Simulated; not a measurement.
The same redistribution along the group B, Al, In.

Gas-phase electronic energies from the program, PBE0-D4/def2-TZVP geometries. CCSD(T)/CBS adds triple-zeta CCSD(T) − MP2 to the extrapolated MP2 energy (def2 sets, frozen cores). Functionals use def2-TZVPP. def2 core potentials past Kr. For Br, In outer-core shells are correlated without core-valence functions, which leaves a few kJ/mol of doubt a bond. Scalar relativity is left out up to krypton. One conformer a species, not always the lowest.

```tsv
reaction	LDA (SPW92) (kJ/mol)	B2PLYP (kJ/mol)
`CB(O)Br` + `C[SiH](N)Cl` → `CB(Cl)Br` + `C[SiH](N)O`	67	64
`[CH3][Al]([OH])[Br]` + `C[SiH](N)Cl` → `[CH3][Al]([Cl])[Br]` + `C[SiH](N)O`	-11	-13
`[CH3][In]([OH])[Br]` + `C[SiH](N)Cl` → `[CH3][In]([Cl])[Br]` + `C[SiH](N)O`	-71	-77
```

Task: Give the CCSD(T)/CBS values in the same order. (An estimate is asked.)

Result: The calculation gave: 63, -15, -75 kJ/mol.

Largest T1 diagnostic: 0.013, for `[CH3][In]([OH])[Br]`.

Wall-clock times of runs on species here: PBE0-D4/def2-TZVP vibrational analysis (8 runs), 80 s to 3.6 min each. They ran on 2 to 4 threads of AMD EPYC 7R13 or Arm Neoverse V2 (where recorded), plus one NVIDIA H100 GPU for 2 of the runs. Some shared hosts and GPUs; development build.
